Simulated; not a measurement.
A structure relaxed at PBE0-D4/def2-TZVP, charge 0, multiplicity 1:

```xyz
11

F    -1.5406   -2.1224    0.3499
C    -0.2341   -1.9147    0.7501
B     0.3132   -0.4999    0.3371
Cl    1.9899   -0.1313    0.8080
O    -0.4194    0.3912   -0.3293
Si   -0.1296    1.9313   -0.8945
H    -0.1776   -2.0387    1.8391
H     0.3942   -2.7038    0.3174
H    -1.3783    2.3612   -1.5599
H     0.1893    2.8252    0.2435
H     0.9931    1.9020   -1.8612
```

Task: Give its formula and SMILES.

Result: CH5BClFOSi, `FCB(Cl)O[SiH3]`.

Task: Point group (tolerance 0.08 Å, 0.16 Å for H)?

Result: Cs.

Task: Summarise the bond lengths by kind.

Result: 1 × C–F 1.382 Å; 1 × B–C 1.572 Å; 2 × C–H 1.098 Å; 1 × B–Cl 1.780 Å; 1 × B–O 1.332 Å; 1 × O–Si 1.666 Å; 3 × H–Si 1.479 to 1.482 Å.

Computed with an electronic-structure code.

Wall-clock time of a run on this molecule (11 atoms): PBE0-D4/def2-TZVP relaxation, 33 s. It ran on 4 threads of Arm Neoverse V2. The host was shared, and the program was a development build.
